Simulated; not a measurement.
The numbers below are computed, except where a source is named.
Excited configurations of Hs2+: one electron is placed in a higher orbital outside [Rn] 5f14 6d4 7s1. The ground configuration is [Rn] 5f14 6d5 7s1. Code: a radial shooting solver on a logarithmic mesh with Libxc functionals. Model: scalar-relativistic Kohn-Sham, PBEsol, spin-polarised, spherical densities, finite nucleus; open shells are filled with parallel spins first (spin-orbit coupling, left out, can overturn this in heavy ions); Fermi nuclear charge, rms radius 5.97 fm (estimated from 0.836 A^(1/3) + 0.57 fm). Excitation = E - E(ground); binding = E(ion) - E, where the ion is the core of charge +3; n* = 3/sqrt(2 binding) in atomic units, and the quantum defect is n - n*.

| outer orbital | excitation (eV) | binding (eV) | n* | quantum defect | <r> (bohr) |
|---|---|---|---|---|---|
| 6f | 20.872 | 8.964 | 3.696 | 2.304 | 4.637 |
| 7p | 10.442 | 19.394 | 2.513 | 4.487 | 3.192 |
| 7d | 18.882 | 10.955 | 3.343 | 3.657 | 4.882 |
| 7f | 23.887 | 5.950 | 4.537 | 2.463 | 8.645 |

The Delta-SCF ionisation energy is 29.837 eV (NIST Atomic Spectra Database: 29.3 eV, semi-empirical). Self-interaction in the functional shifts the binding energies and quantum defects, so they are the method's values and not measured ones. Open shells are spherical and high-spin; term and fine-structure splittings are not resolved. Spin-orbit splitting is averaged out at the scalar-relativistic level.

Run times: 6 timed runs behind this took 0.38 to 0.43 s of wall time each (median 0.4 s), on one thread (processor not recorded).
